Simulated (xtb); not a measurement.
xtb input (GFN2-xTB):

```bash
xtb mol.xyz --gfn 2 --sp --chrg -1 --uhf 1
```
mol.xyz:
```
3

Hg     0.00000000     0.00000000     0.00000000
I      0.00000000     0.00000000     3.03933217
I     -0.00000000    -0.00000000    -3.03933217
```

Output:

```
-----------------------------------------------------------
     |                   =====================                   |
     |                           x T B                           |
     |                   =====================                   |
     |                         S. Grimme                         |
     |          Mulliken Center for Theoretical Chemistry        |
     |                    University of Bonn                     |
      -----------------------------------------------------------

   xtb is free software: you can redistribute it and/or modify it under
   the terms of the GNU Lesser General Public License as published by
   the Free Software Foundation, either version 3 of the License, or
   (at your option) any later version.

   xtb is distributed in the hope that it will be useful,
   but WITHOUT ANY WARRANTY; without even the implied warranty of
   MERCHANTABILITY or FITNESS FOR A PARTICULAR PURPOSE.  See the
   GNU Lesser General Public License for more details.

   Cite this work as:
   * C. Bannwarth, E. Caldeweyher, S. Ehlert, A. Hansen, P. Pracht,
     J. Seibert, S. Spicher, S. Grimme, WIREs Comput. Mol. Sci., 2020, 11,
     e01493. DOI: 10.1002/wcms.1493

   for GFN2-xTB:
   * C. Bannwarth, S. Ehlert and S. Grimme., J. Chem. Theory Comput., 2019,
     15, 1652-1671. DOI: 10.1021/acs.jctc.8b01176
   for GFN1-xTB:
   * S. Grimme, C. Bannwarth, P. Shushkov, J. Chem. Theory Comput., 2017,
     13, 1989-2009. DOI: 10.1021/acs.jctc.7b00118
   for GFN0-xTB:
   * P. Pracht, E. Caldeweyher, S. Ehlert, S. Grimme, ChemRxiv, 2019, preprint.
     DOI: 10.26434/chemrxiv.8326202.v1
   for GFN-FF:
   * S. Spicher and S. Grimme, Angew. Chem. Int. Ed., 2020, 59, 15665-15673.
     DOI: 10.1002/anie.202004239

   for ALPB and GBSA implicit solvation:
   * S. Ehlert, M. Stahn, S. Spicher, S. Grimme, J. Chem. Theory Comput.,
     2021, 17, 4250-4261. DOI: 10.1021/acs.jctc.1c00471

   for ddCOSMO and CPCM-X implicit solvation:
   * M. Stahn, S. Ehlert, S. Grimme, J. Phys. Chem. A,
     2023, XX, XXXX-XXXX. DOI: 10.1021/acs.jpca.3c04382

   for DFT-D4:
   * E. Caldeweyher, C. Bannwarth and S. Grimme, J. Chem. Phys., 2017,
     147, 034112. DOI: 10.1063/1.4993215
   * E. Caldeweyher, S. Ehlert, A. Hansen, H. Neugebauer, S. Spicher,
     C. Bannwarth and S. Grimme, J. Chem. Phys., 2019, 150, 154122.
     DOI: 10.1063/1.5090222
   * E. Caldeweyher, J.-M. Mewes, S. Ehlert and S. Grimme, Phys. Chem. Chem. Phys.
     2020, 22, 8499-8512. DOI: 10.1039/D0CP00502A

   for sTDA-xTB:
   * S. Grimme and C. Bannwarth, J. Chem. Phys., 2016, 145, 054103.
     DOI: 10.1063/1.4959605

   in the mass-spec context:
   * V. Asgeirsson, C. Bauer and S. Grimme, Chem. Sci., 2017, 8, 4879.
[...]
        13                          0.2244695               6.1081
        14                          0.2244695               6.1081
       ...                                ...                  ...
        22                          1.0471025              28.4931
      -------------------------------------------------------------
                  HL-Gap            0.2207615 Eh            6.0072 eV
             Fermi-level           -0.1352152 Eh           -3.6794 eV

 SCC (total)                   0 d,  0 h,  0 min,  0.006 sec
 SCC setup                      ...        0 min,  0.000 sec (  2.384%)
 Dispersion                     ...        0 min,  0.000 sec (  0.757%)
 classical contributions        ...        0 min,  0.000 sec (  0.455%)
 integral evaluation            ...        0 min,  0.001 sec ( 19.162%)
 iterations                     ...        0 min,  0.003 sec ( 48.530%)
 molecular gradient             ...        0 min,  0.001 sec ( 25.141%)
 printout                       ...        0 min,  0.000 sec (  3.237%)

         :::::::::::::::::::::::::::::::::::::::::::::::::::::
         ::                     SUMMARY                     ::
         :::::::::::::::::::::::::::::::::::::::::::::::::::::
         :: total energy              -8.772511925019 Eh    ::
         :: gradient norm              0.024526651439 Eh/a0 ::
         :: HOMO-LUMO gap              6.007226023364 eV    ::
         ::.................................................::
         :: SCC energy                -8.772932287719 Eh    ::
         :: -> isotropic ES            0.093031307757 Eh    ::
         :: -> anisotropic ES         -0.001064763936 Eh    ::
         :: -> anisotropic XC         -0.015335073515 Eh    ::
         :: -> dispersion             -0.002722605628 Eh    ::
         :: repulsion energy           0.000420362700 Eh    ::
         :: add. restraining           0.000000000000 Eh    ::
         :: total charge              -1.000000000000 e     ::
         :::::::::::::::::::::::::::::::::::::::::::::::::::::

           -------------------------------------------------
          |                Property Printout                |
           -------------------------------------------------

    * Orbital Energies and Occupations

         #    Occupation            Energy/Eh            Energy/eV
      -------------------------------------------------------------
         1        2.0000           -0.5536541             -15.0657
         2        2.0000           -0.5521273             -15.0241
         3        2.0000           -0.3264723              -8.8838
         4        2.0000           -0.2681273              -7.2961
         5        2.0000           -0.2531998              -6.8899
         6        2.0000           -0.2531998              -6.8899
         7        2.0000           -0.2451221              -6.6701
         8        2.0000           -0.2451221              -6.6701
         9        1.0000           -0.1721667              -4.6849 (HOMO)
        10                          0.0485948               1.3223 (LUMO)
        11                          0.0485948               1.3223
        12                          0.2186889               5.9508
        13                          0.2244695               6.1081
Note: The following floating-point exceptions are signalling: IEEE_DENORMAL
normal termination of xtb
        14                          0.2244695               6.1081
        15                          0.2295284               6.2458
        16                          0.2295284               6.2458
        17                          0.2295466               6.2463
        18                          0.2295466               6.2463
        19                          0.2717063               7.3935
        20                          0.2717063               7.3935
       ...                                ...                  ...
        22                          1.0471025              28.4931
      -------------------------------------------------------------
                  HL-Gap            0.2207615 Eh            6.0072 eV
             Fermi-level           -0.1352152 Eh           -3.6794 eV

     #   Z          covCN         q      C6AA      α(0)
     1  80 Hg       1.643    -0.121   314.918    30.788
     2  53 I        0.821    -0.439   405.511    34.763
     3  53 I        0.821    -0.439   405.511    34.763

 Mol. C6AA /au·bohr⁶  :       3364.191905
 Mol. C8AA /au·bohr⁸  :     317639.681799
 Mol. α(0) /au        :        100.315185

Wiberg/Mayer (AO) data.
largest (>0.10) Wiberg bond orders for each atom

 ---------------------------------------------------------------------------
     #   Z sym  total        # sym  WBO       # sym  WBO       # sym  WBO
 ---------------------------------------------------------------------------
     1  80 Hg   1.436 --     3 I    0.718     2 I    0.718
     2  53 I    0.718 --     1 Hg   0.718
     3  53 I    0.718 --     1 Hg   0.718
 ---------------------------------------------------------------------------

Topologies differ in total number of bonds
Writing topology from bond orders to xtbtopo.mol

molecular dipole:
                 x           y           z       tot (Debye)
 q only:        0.000       0.000       0.000
   full:       -0.000      -0.000       0.000       0.000
molecular quadrupole (traceless):
                xx          xy          yy          xz          yz          zz
 q only:       14.491       0.000      14.491       0.000       0.000     -28.982
  q+dip:       24.687       0.000      24.687       0.000       0.000     -49.374
   full:       25.835      -0.000      25.835       0.000       0.000     -51.671

           -------------------------------------------------
          | TOTAL ENERGY               -8.772511925019 Eh   |
          | GRADIENT NORM               0.024526651439 Eh/α |
          | HOMO-LUMO GAP               6.007226023364 eV   |
           -------------------------------------------------

------------------------------------------------------------------------
------------------------------------------------------------------------
 total:
 SCF:
```
